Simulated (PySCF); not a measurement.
# Removing the step error of a finite difference

System: C4H12AlN (SMILES CC(C)(C)[NH][AlH2]), singlet, at a GFN2-xTB geometry (such geometries of metal compounds can be far from the true shape), atoms displaced at random by about 0.03 Å a coordinate. Level: PySCF with TPSS/STO-3G, gradient. Sums are taken with unrounded values, so a last digit can differ.

Central differences of the energy along z of atom 4 gave a gradient component of 0.010430 Eh/bohr at step 0.05 and 0.007329 Eh/bohr at step 0.2 (atomic units).

Question: Extrapolate to zero step.

Answer: The leading error of a symmetric difference goes as h², so A(h) = A0 + c h². Then c = (0.007329 - (0.010430))/(0.2² - 0.05²) = -0.0827 (atomic units) and A0 = 0.010430 - c × 0.05² = 0.010637 Eh/bohr. The analytic value from the same program and level (with grid response) is 0.010637 Eh/bohr: the smaller step missed it by -0.000207, the extrapolation by 0.000000.
